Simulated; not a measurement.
The gradient vanishes at this geometry of GeH5Si, reached from a start meant as GeH5Si.

```xyz
7

Si    -0.9909     0.1238     0.0410
Ge     1.3729     0.0065     0.3178
H      2.1837     0.8362    -0.7170
H      1.9452    -1.4382     0.3627
H     -1.6443    -0.6374     1.1495
H     -1.4150     1.5556     0.1132
H     -1.4515    -0.4463    -1.2674
```
Charge 0, spin multiplicity 2.

A frequency calculation with PBE/def2-TZVP, unrestricted as run follows. What does it show?

Minimum. Modes (cm⁻¹): 108, 326, 355, 377, 538, 577, 795, 852, 902, 904, 2026, 2057, 2135, 2166, 2176. The intended structure (SMILES [SiH2][GeH3]) lies 5.67 kcal/mol higher at this level. At this point <S²> = 0.75.
